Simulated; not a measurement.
A set of 12 reactions (substitution), with CCSD(T)/CBS values in kJ/mol:

```json
{"reaction": "`C=C(O)OC` + `[OH][MgH]` → `C[O][MgH]` + `C=C(O)O`", "ΔE": "20.8"}
{"reaction": "`BCC(C)O` + H–F → `CC(O)F` + `BC`", "ΔE": "4.0"}
{"reaction": "`CCCCCC` + CH₃OH → `CCCOC` + `CCC`", "ΔE": "23.9"}
{"reaction": "`CCCCC(C)(C)C` + `[SiH3][AsH2]` → `C[AsH][SiH3]` + `CCCC(C)(C)C`", "ΔE": "-7.9"}
{"reaction": "`CC(N)=C=O` + `CB(N)S` → `CSB(C)N` + `NC=C=O`", "ΔE": "21.0"}
{"reaction": "`CCB(F)F` + `N#CO` → `COC#N` + `CB(F)F`", "ΔE": "29.8"}
{"reaction": "`FC(Cl)=[Se]` + `BCO` → `BCOC(F)=[Se]` + HCl", "ΔE": "-75.7"}
{"reaction": "`CCB(S)Br` + `[CH3][In]([OH])[Cl]` → `C[O][In]([CH3])[Cl]` + `CB(S)Br`", "ΔE": "46.0"}
{"reaction": "`C=CCCF` + HCl → `C=CCCCl` + H–F", "ΔE": "-25.9"}
{"reaction": "`[CH3][Al]([SiH3])[CH2]O` + `[SiH3]CS` → `OCSC[SiH3]` + `[CH3][AlH][SiH3]`", "ΔE": "7.2"}
{"reaction": "`N=C(O)S` + `[OH][InH2]` → `N=C(O)[O][InH2]` + H₂S", "ΔE": "-25.6"}
{"reaction": "`COCN=C=N` + H₂S → `COCS` + `N=C=N`", "ΔE": "-7.5"}
```

Gas-phase electronic energies from the program, PBE0-D4/def2-TZVP geometries. CBS: MP2 limit from def2 TZ/QZ plus the TZ coupled-cluster correction, frozen cores. This one scheme is used for every species. Functionals use def2-TZVPP. B3LYP here is the variant with VWN-RPA as its local correlation; programs differ in this. Elements past krypton have def2 core potentials. For As, Br, In, Mg, Se outer-core shells are correlated without core-valence functions, which leaves a few kJ/mol of doubt a bond. Scalar relativity is left out up to krypton. Each species was taken in one conformer, which may not be the lowest. Close contacts that the SMILES don't draw, and that count in the energies: O···B 1.68 Å in `BCO`.

(1) Give the mean, mean absolute and largest difference (level minus CCSD(T)/CBS, kJ/mol) for: PBE-D4, r2SCAN-D4, ωB97X-V, ωB97M-V, B2PLYP, PBE, B3LYP, HF/def2-TZVPP, MP2/def2-TZVPP, SCS-MP2/def2-TZVPP, CCSD(T)/def2-TZVPP, HF/def2-QZVPP, MP2/def2-QZVPP, CCSD/CBS(def2). (Estimate.)

The largest T1 diagnostic in the set is 0.017, for `N=C=N` (customary mark 0.02).

CCSD(T)/CBS is a level of theory with its own doubt, and the functionals carry their triple-zeta basis error, so these figures describe this set and don't rank the functionals.

## Answers

(1) The calculation gave: 
```tsv
level	mean	mean absolute	largest
PBE-D4	-1.3	6.6	15.5
r2SCAN-D4	-2.8	5.5	-20.7
ωB97X-V	-3.3	6.0	-17.4
ωB97M-V	-2.0	3.9	-14.8
B2PLYP	-2.9	5.4	-17.8
PBE	-1.9	8.7	-22.2
B3LYP	-4.6	8.8	-28.3
HF/def2-TZVPP	-10.9	17.3	-54.4
MP2/def2-TZVPP	1.3	3.2	7.8
SCS-MP2/def2-TZVPP	-0.4	2.4	-4.0
CCSD(T)/def2-TZVPP	-0.4	2.4	6.3
HF/def2-QZVPP	-11.0	17.4	-54.8
MP2/def2-QZVPP	1.5	4.0	-8.3
CCSD/CBS(def2)	-0.8	2.2	-8.5
```

Wall-clock times of runs on species here (2 to 26 atoms): PBE-D4/def2-TZVPP single point (45 runs), 0.2 to 11 s each on 2 to 6 threads, plus one NVIDIA H100 GPU for 3 of the runs; B97M-V/def2-TZVPP single point (36 runs), 0.45 to 19 s each on 2 to 6 threads, plus one NVIDIA H100 GPU for 2 of the runs; PBE0-D4/def2-TZVP relaxation (45 runs), 0.6 s to 2.4 min each on 2 to 6 threads, plus one NVIDIA H100 GPU for 5 of the runs; PBE0-D4/def2-TZVP vibrational analysis (34 runs), 1.2 s to 3.9 min each on 2 to 4 threads, plus one NVIDIA H100 GPU for 2 of the runs. They ran on various AMD EPYC, Arm Neoverse and Intel Xeon processors (where recorded). Some hosts and some GPUs were shared, so the times are rough. The program was a development build.
